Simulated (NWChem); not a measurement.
|  | SMILES | formula | geometry optimised at |
|---|---|---|---|
| A | S([SiH3])[SiH3] | Si2H6S | PBE0/def2-SVP |
| B | C(=O)=[N][AlH][Cl] | CHAlClNO | PBE0/def2-SVP |
| C | [F][Mg][Br] | MgBrF | PBE0/def2-SVP |
| D | [In]([Cl])([Cl])[SeH] | InHSeCl2 | PBE0/def2-SVP |

Task: Rank by dipole moment, lowest first, as NWChem gives it at MPW1K/def2-SVP; def2 core potentials past Kr. Flexible species stand in one conformer each, which need not be the lowest.

Result: C (0.27 D), A (1.21 D), B (1.66 D), D (2.14 D)
